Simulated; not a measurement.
Species: Cl4+. Configuration: [Ne] 3s2 4s1 (not the ground configuration).

Method: scalar-relativistic Kohn-Sham, exchange-only r2SCAN, spin-polarised, spherical densities, finite nucleus; open shells are filled with parallel spins first; meta-GGA in the generalised Kohn-Sham scheme; Fermi nuclear charge, rms radius 3.3654 fm; computed with a radial shooting solver on a logarithmic mesh with Libxc functionals.

Energy parts (Ry):
| part | energy |
|---|---|
| total | -910.32824 |
| kinetic | 915.62984 |
| electron-nucleus | -2106.02001 |
| Hartree | 331.40748 |
| exchange | -51.34554 |

Orbitals (lengths in bohr, moments of r in powers of bohr):
\begin{tabular}{lrrrr}
orbital & occ. & eigenvalue (Ry) & <1/r> & <r^2> \\ \hline
1s up & 1 & -208.9130 & 16.68 & 0.01113 \\
1s down & 1 & -208.9067 & 16.68 & 0.01113 \\
2s up & 1 & -24.28915 & 3.339 & 0.2300 \\
2s down & 1 & -24.28095 & 3.340 & 0.2299 \\
2p up & 3 & -19.63905 & 3.225 & 0.2021 \\
2p down & 3 & -19.62970 & 3.226 & 0.2019 \\
3s up & 1 & -5.78577 & 1.053 & 2.001 \\
3s down & 1 & -5.77155 & 1.043 & 2.009 \\
4s up & 1 & -2.39669 & 0.4590 & 9.692 \\
\end{tabular}

The highest occupied level is 4s up at -32.609 eV. The spin density at the nucleus is 5.085 e/bohr^3 (1s 0.111, 2s 0.020, 3s 0.457, 4s 4.497). Summed over all electrons, <r^2> = 15.40 bohr^2, which gives a Langevin (diamagnetic) susceptibility term of -12.2 x 10^-6 cm^3/mol.

The calculation behind this needed 0.15 s on one thread (processor not recorded).
